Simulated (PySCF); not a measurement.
Here is a job for PySCF.
```python
from pyscf import gto, scf, cc

mol = gto.M(
    atom='''
O     1.20672607    0.36644457    0.00642545
C     0.01248163    0.45228741    0.00327029
H    -0.48852236    1.44192608    0.00875885
C    -0.94393043   -0.69704107   -0.00795782
H    -0.41035964   -1.64366932   -0.01303637
H    -1.58588919   -0.63692185    0.86908767
H    -1.58034451   -0.62436951   -0.88808855
''',
    basis='6-31g',
    verbose=4,
)

mf = scf.RHF(mol)
mf.kernel()

mycc = cc.CCSD(mf)
mycc.diis_space = 10
mycc.kernel()
et = mycc.ccsd_t()
print('E(CCSD(T)) = %.10f' % (mycc.e_tot + et))
```

What does this run give for the SCF-reference Mulliken (on the basis functions themselves) charges in atom order, SCF-reference HOMO-LUMO gap, MP2 correlation energy, number of basis functions, total energy?


SCF-reference Mulliken (on the basis functions themselves) charges in atom order: O1 -0.49, C2 0.33, H3 0.14, C4 -0.56, H5 0.20, H6 0.19, H7 0.19
SCF-reference HOMO-LUMO gap: 15.53 eV
MP2 correlation energy: -0.3077 Eh
number of basis functions: 35
total energy: -153.1793 Eh
